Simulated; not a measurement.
The structure below was handed to an optimiser as a first guess. C2H6Cl2Si2 (intended: SMILES Cl[C@H]1[SiH2]C[Si@@H]1Cl), H8 moved onto C2.

```xyz
12

Cl     0.1793     1.9407    -1.6238
C     -0.0948     0.2329    -1.2103
Si     1.4288    -0.5314    -0.4477
C      0.4152    -0.6832     1.1138
Si    -1.1107     0.0710     0.3469
Cl    -2.6385    -1.3432     0.1236
H     -0.4990    -0.3622    -2.0548
H      0.2115     0.6925    -0.2359
H      2.5352     0.4260    -0.3002
H      0.8205    -0.0547     1.9331
H      0.2571    -1.7416     1.4060
H     -1.5045     1.3533     0.9492
```
Charge 0, spin multiplicity 1.

Question: What does the optimisation end at, by PBE/def2-TZVP, restricted as run?

Answer: After 26 energy evaluations the energy has fallen by 93.7 kcal/mol and it rearranges, SMILES [SiH]C[Si@H](Cl)CCl. Against the start: No longer counted as bonds: C2–Si3 (1.87 → 3.19 Å), Si5–H8 (1.57 → 2.50 Å). The end point (C1): minimum.

Final geometry:
Distances (Å): Cl1–C2 1.793, C2–Si5 1.895, C2–H7 1.099, C2–H8 1.112, Si3–C4 1.905, Si3–H9 1.546, C4–Si5 1.880, C4–H10 1.105, C4–H11 1.098, Si5–Cl6 2.076, Si5–H12 1.487; angles (°): Cl1–C2–Si5 113.1, Cl1–C2–H7 107.8, Cl1–C2–H8 107.1, Si5–C2–H7 111.8, Si5–C2–H8 109.4, H7–C2–H8 107.3, C4–Si3–H9 93.6, Si3–C4–Si5 105.9, Si3–C4–H10 110.8, Si3–C4–H11 113.1, Si5–C4–H10 104.5, Si5–C4–H11 112.6, H10–C4–H11 109.5, C2–Si5–C4 107.1, C2–Si5–Cl6 108.5, C2–Si5–H12 109.9, C4–Si5–Cl6 112.5, C4–Si5–H12 110.7, Cl6–Si5–H12 108.1.

Another start of this set ends 32.8 kcal/mol lower at this level (the intended four-membered ring: bonds 1 Cl–Si, 1 C–Cl, 3 C–H, 4 C–Si, 3 H–Si, plus a cross-ring Si···Si contact that is short enough to be counted but is not a true bond; C1). Bonds are judged by distance (1.2 times the sum of covalent radii, 1.32 for bridging hydrogen, 1.5 where pieces are held stiffly; atoms across a flat four-ring of two O, N, S or halogen bridges, and doubly bridged s-block atoms, are not joined).
